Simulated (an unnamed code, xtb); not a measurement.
One start relaxed at several levels (xtb for GFN2-xTB, else the unnamed code in def2-TZVP; the unnamed code runs restricted): C5H6Ge (intended: SMILES [GeH]1=CC=CC=C1), flat, all ring bonds of one length, slightly longer.

```xyz
12

Ge    -0.0864     1.2002    -1.1015
C      1.3141     0.3470    -0.9187
C      1.4012    -0.8668     0.1955
C      0.0878    -1.2276     1.1269
C     -1.3126    -0.3745     0.9441
C     -1.3997     0.8394    -0.1701
H     -0.1600     2.2264    -2.0435
H      2.1613     0.5797    -1.5194
H      2.3481    -1.4437     0.3192
H      0.1469    -2.0512     1.8829
H     -2.1988    -0.6179     1.5725
H     -2.3020     1.3890    -0.2879
```
Charge 0, spin multiplicity 1.

Bonds are judged by distance (1.2 times the sum of covalent radii, 1.32 for bridging hydrogen, 1.5 where pieces are held stiffly; atoms across a flat four-ring of two O, N, S or halogen bridges, and doubly bridged s-block atoms, are not joined).

```
level       first stationary point  lowering from it (kcal/mol)  final structure  point group   C–C bonds (Å)  C–Ge bonds (Å)   C–H bonds (Å)  lowest mode (cm⁻¹)  rough cost (core-s, shared machine)
----------  ----------------------  ---------------------------  ---------------  -----------  --------------  --------------  --------------  ------------------  -----------------------------------
GFN2-xTB                   minimum                          0.0       same bonds          C2v  1.383 to 1.390           1.852  1.080 to 1.085                  55                                    -
PBE-D3(BJ)                 minimum                          0.0       same bonds          C2v  1.396 to 1.404           1.849  1.090 to 1.096                 228                                  300
```
